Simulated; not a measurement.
Species: Ts. Configuration: [Rn] 5f14 6d9 7s2 7p6 (a chosen configuration; the ground configuration is not known).

Method: Dirac Kohn-Sham, LDA (Slater exchange, Perdew-Wang correlation), spin-unpolarised, spherical densities, point nucleus; open shells fill j = l - 1/2 first; computed with a radial shooting solver on a logarithmic mesh with Libxc functionals.

Energy parts (eV):
total: -1464279.88
kinetic: 2312105.64
electron-nucleus: -4265500.64
Hartree: 509505.00
exchange-correlation: -20389.88

Orbitals (lengths in bohr, moments of r in powers of bohr; r(90%) holds 90 % of the orbital's charge):
orbital  occ.  eigenvalue (eV)  r(90%)       <r>   <1/r>  small-component weight
1s1/2       2        -218969.3  0.0171  0.008834   222.2                2.36e-01
2s1/2       2        -45587.14  0.0594   0.03633   60.52                5.91e-02
2p1/2       2        -44154.46  0.0497   0.02789   59.86                5.92e-02
2p3/2       4        -29988.62  0.0692   0.04239   30.30                4.26e-02
3s1/2       2        -12339.46   0.146   0.09751   20.56                2.07e-02
3p1/2       2        -11721.51   0.139   0.09006   20.29                2.07e-02
3p3/2       4        -8263.072   0.174    0.1160   12.42                1.57e-02
3d3/2       4        -7443.255   0.154   0.09855   12.32                1.56e-02
3d5/2       6        -6896.292   0.162    0.1053   11.32                1.47e-02
4s1/2       2        -3616.054   0.302    0.2097   8.576                8.16e-03
4p1/2       2        -3326.605   0.300    0.2056   8.397                8.04e-03
4p3/2       4        -2325.793   0.364    0.2524   5.739                6.12e-03
4d3/2       4        -1922.996   0.359    0.2432   5.575                5.89e-03
4d5/2       6        -1772.248   0.375    0.2551   5.213                5.53e-03
4f5/2       6        -1245.232   0.355    0.2338   5.008                5.17e-03
4f7/2       8        -1200.220   0.362    0.2393   4.875                5.02e-03
5s1/2       2        -993.9744   0.580    0.4118   3.940                3.19e-03
5p1/2       2        -864.9781   0.593    0.4180   3.799                3.05e-03
5p3/2       4        -567.6073   0.718    0.5074   2.774                2.26e-03
5d3/2       4        -394.1641   0.763    0.5309   2.578                2.02e-03
5d5/2       6        -354.1977   0.799    0.5560   2.427                1.87e-03
5f5/2       6        -146.4397   0.924    0.6202   2.092                1.45e-03
5f7/2       8        -137.2846   0.945    0.6346   2.037                1.39e-03
6s1/2       2        -211.4807    1.14    0.8176   1.784                1.03e-03
6p1/2       2        -162.6756    1.22    0.8639   1.663                9.22e-04
6p3/2       4         -92.7036    1.52     1.077   1.236                6.14e-04
6d3/2       4         -37.3628    1.88     1.294   1.012                4.24e-04
6d5/2       5         -30.8896    2.01     1.376  0.9436                3.76e-04
7s1/2       2         -26.7789    2.61     1.833  0.7237                2.20e-04
7p1/2       2         -14.3218    3.11     2.138  0.6123                1.58e-04
7p3/2       4          -5.6520    4.48     3.010  0.4194                7.52e-05

The highest occupied level is 7p3/2 at -5.652 eV. Summed over all electrons, <r^2> = 99.99 bohr^2, which gives a Langevin (diamagnetic) susceptibility term of -79.2 x 10^-6 cm^3/mol. The density falls to 0.001 e/bohr^3 at r = 4.90 bohr.

Timing: the run behind this took 0.28 s of wall time on one thread (processor not recorded).
